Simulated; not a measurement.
Reaction (ligand exchange at the Si–C bond): `N=C([SeH])[SiH2]Cl` + HBr → `Cl[SiH2]Br` + `N=C[SeH]`

Gas-phase electronic energies from the program, PBE0-D4/def2-TZVP geometries. CCSD(T)/CBS is the MP2 limit (def2-TZVPP, def2-QZVPP) plus CCSD(T) − MP2 in def2-TZVPP, frozen cores. Functionals use def2-TZVPP. For Br, Se outer-core shells are correlated without core-valence functions, which leaves a few kJ/mol of doubt a bond. Scalar relativity is left out up to krypton. Each species was taken in one conformer, which may not be the lowest.

```tsv
level	ΔE (kcal/mol)
ωB97X-V	-21.9
PBE	-21.3
r2SCAN	-21.8
CCSD/def2-TZVPP	-21.4
CCSD(T)/def2-TZVPP	-20.4
MP2/def2-QZVPP	-21.7
SCS-MP2/def2-QZVPP	-22.1
MP2/CBS(def2)	-22.1
```

What does CCSD(T)/CBS give? (Estimate.)

The calculation gave: -21.3 kcal/mol. The listed levels differ from it by -0.6, 0.0, -0.5, -0.1, 0.9, -0.4, -0.8, -0.8 kcal/mol.

Largest T1 diagnostic among the species: 0.012.

From PBE to PBE0 (25 % exact exchange), in def2-TZVPP and without D4, ΔE moves by −1.3 kcal/mol. The D4 term adds +2.2 kcal/mol with B3LYP and +1.2 kcal/mol with PBE0; it sums over pairs of atoms, weighted by their polarisabilities, and B3LYP, whose exchange is more repulsive, gets the larger term. In def2-TZVPP, CCSD(T) changes the Hartree–Fock value by +6.2 kcal/mol (the triples alone add +1.1 kcal/mol) and MP2 changes it by +5.3 kcal/mol.

B3LYP here is the variant with VWN-RPA as its local correlation; programs differ in this.

CCSD(T)/CBS has its own doubt, a few kJ/mol and more with outer-core shells, so smaller differences from it don't rank the levels.

Wall-clock times of runs on species here (2 to 9 atoms): PBE0-D4/def2-TZVPP single point (4 runs), 0.5 to 5 s each on 2 to 4 threads; CCSD(T)/def2-QZVPP single point, 6.5 s on 2 threads; PBE0-D4/def2-TZVP relaxation (4 runs), 2.5 to 58 s each on 2 to 4 threads; PBE0-D4/def2-TZVP vibrational analysis (3 runs), 3.5 to 45 s each on 2 threads. They ran on various AMD EPYC and Arm Neoverse processors (where recorded). Some hosts were shared, so the times are rough. The program was a development build.
